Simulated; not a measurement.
Reaction (ligand exchange at the Si–C bond): `C[SiH](F)[SiH2]O` + NH₃ → `N[SiH](F)[SiH2]O` + CH₄

Computed with an electronic-structure code on PBE0-D4/def2-TZVP structures; ΔE is electronic, products minus reactants. CCSD(T)/CBS adds triple-zeta CCSD(T) − MP2 to the extrapolated MP2 energy (def2 sets, frozen cores). This one scheme is used for every species. Functionals use def2-TZVPP. B3LYP here is the variant with VWN-RPA as its local correlation; programs differ in this. HSE06 is defined as in plane-wave codes. Each species was taken in one conformer, which may not be the lowest.

```tsv
level	ΔE (kcal/mol)	difference from CCSD(T)/CBS
LDA (SPW92)	-16.8	-0.4
PBE-D4	-15.6	0.8
revPBE-D4	-15.5	0.9
r2SCAN-D4	-16.7	-0.3
B97M-V	-16.6	-0.2
PBE0-D4	-15.8	0.6
B3LYP-D4	-17.2	-0.8
r2SCANh-D4	-16.7	-0.3
r2SCAN0-D4	-16.8	-0.4
HSE06-D4	-15.8	0.6
BHLYP-D4	-17.7	-1.3
CAM-B3LYP-D4	-17.7	-1.3
ωB97X-V	-16.6	-0.2
ωB97M-V	-16.8	-0.4
B2PLYP	-17.3	-0.9
PBE	-15.6	0.8
revPBE	-15.1	1.3
BLYP	-17.0	-0.6
r2SCAN	-16.7	-0.3
PBE0	-15.8	0.6
B3LYP	-17.2	-0.8
r2SCAN0	-16.8	-0.4
HSE06	-15.8	0.6
BHLYP	-17.8	-1.4
CAM-B3LYP	-17.8	-1.4
LC-ωPBE	-16.4	0.0
RPA@PBE/def2-TZVPP	-15.9	0.5
HF/def2-SVP	-17.9	-1.5
MP2/def2-SVP	-17.7	-1.3
CCSD/def2-SVP	-17.1	-0.7
CCSD(T)/def2-SVP	-17.1	-0.7
HF/def2-TZVPP	-18.1	-1.7
SCS-MP2/def2-TZVPP	-17.2	-0.8
CCSD/def2-TZVPP	-16.6	-0.2
CCSD(T)/def2-TZVPP	-16.5	-0.1
HF/def2-QZVPP	-18.1	-1.7
MP2/def2-QZVPP	-17.0	-0.6
SCS-MP2/def2-QZVPP	-17.1	-0.7
HF/CBS(def2)	-18.1	-1.7
CCSD/CBS(def2)	-16.5	-0.1
CCSD(T)/CBS	-16.4	0
```

Largest T1 diagnostic among the species: 0.012.

Leaving LDA and LC-ωPBE aside and taking each functional with its dispersion term where it has one, the values spread over 2.2 kcal/mol, from CAM-B3LYP-D4 to revPBE-D4. LDA lies −1.2 kcal/mol from PBE without D4. In def2-TZVPP, CCSD(T) changes the Hartree–Fock value by +1.6 kcal/mol (the triples alone add +0.1 kcal/mol) and MP2 changes it by +1.1 kcal/mol. From BLYP to BHLYP (50 % exact exchange), in def2-TZVPP and without D4, ΔE moves by −0.8 kcal/mol.

CCSD(T)/CBS has its own doubt, a few kJ/mol and more with outer-core shells, so smaller differences from it don't rank the levels.

Wall times of runs on species here (4 to 12 atoms): PBE0-D4/def2-TZVPP single point (4 runs), 0.25 to 9.1 s each on 2 to 4 threads; r2SCAN-D4/def2-TZVPP single point (4 runs), 0.6 to 12 s each on 2 to 4 threads; CCSD(T)/def2-SVP single point (4 runs), 0.2 to 15 s each on 2 to 4 threads; wB97X-V/def2-TZVPP single point (4 runs), 0.75 to 20 s each on 2 to 4 threads; HSE06-D4/def2-TZVPP single point, 10 s on 4 threads; PBE0-D4/def2-TZVP vibrational analysis (4 runs), 1.7 s to 11 min each on 2 to 4 threads. They ran on AMD EPYC 7R13 or Intel Xeon 6975P-C (where recorded). Some hosts were shared, and the program was a development build.
